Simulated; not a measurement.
Results of a calculation; reference values are marked as such.
Species: Bk I. Configuration: [Xe] 4f14 5d10 5f9 6s1 6p6 7s2 6d1 (not the ground configuration).

Level of theory: Dirac Kohn-Sham, B86b exchange with PBE correlation, spin-unpolarised, spherical densities, finite nucleus; open shells fill j = l - 1/2 first; Fermi nuclear charge, rms radius 5.82 fm (estimated from 0.836 A^(1/3) + 0.57 fm) (a radial shooting solver on a logarithmic mesh with Libxc functionals).

Energy parts (eV):
part                       energy
total                  -876183.68
kinetic                1104741.50
electron-nucleus      -2290642.14
Hartree                 324152.23
exchange-correlation    -14435.27

Orbitals (lengths in bohr, moments of r in powers of bohr; <r^-3> diverges for s and p1/2):
orbital  occ.  eigenvalue (eV)      <r^2>  <r^-3>   <1/r>
1s1/2       2        -131712.2  0.0002249       -   135.0
2s1/2       2        -25109.15   0.003282       -   34.58
2p1/2       2        -24289.46   0.002229       -   34.61
2p3/2       4        -19292.56   0.003387   42910   24.24
3s1/2       2        -6446.482    0.02127       -   12.51
3p1/2       2        -6064.984    0.01897       -   12.43
3p3/2       4        -4897.708    0.02503   10900   9.678
3d3/2       4        -4292.469    0.01865    1950   9.582
3d5/2       6        -4063.092    0.02024    1452   9.059
4s1/2       2        -1694.014    0.09751       -   5.367
4p1/2       2        -1517.706    0.09650       -   5.261
4p3/2       4        -1205.347     0.1228    2961   4.319
4d3/2       4        -925.0185     0.1205   503.0   4.144
4d5/2       6        -868.6723     0.1286   363.8   3.960
4f5/2       6        -499.4728     0.1186   92.81   3.713
4f7/2       8        -484.1450     0.1224   86.22   3.643
5s1/2       2        -386.1664     0.4056       -   2.419
5p1/2       2        -314.7354     0.4348       -   2.308
5p3/2       4        -236.3018     0.5537   739.5   1.951
5d3/2       4        -131.3474     0.6805   106.4   1.731
5d5/2       6        -119.6676     0.7302   75.61   1.659
5f5/2       6          -7.4545      1.743   9.664   1.132
5f7/2       3          -5.9465      1.888   8.659   1.097
6s1/2       1         -57.0333      1.962       -   1.014
6p1/2       2         -35.8806      2.452       -  0.8995
6p3/2       4         -23.3671      3.409   110.1  0.7437
6d3/2       1          -2.2352      11.34   5.679  0.4334
6d5/2       0          -1.6584      13.85   3.507  0.3956
7s1/2       2          -4.5444      16.28       -  0.3315
7p1/2       0          -1.5862      30.59       -  0.2432
7p3/2       0          -0.9175      46.25   5.672  0.1976

The highest occupied level is 6d3/2 at -2.235 eV. The electron density at the nucleus is 9.453e+06 e/bohr^3.

Time and hardware: the run behind this took 0.2 s on one thread (processor not recorded).
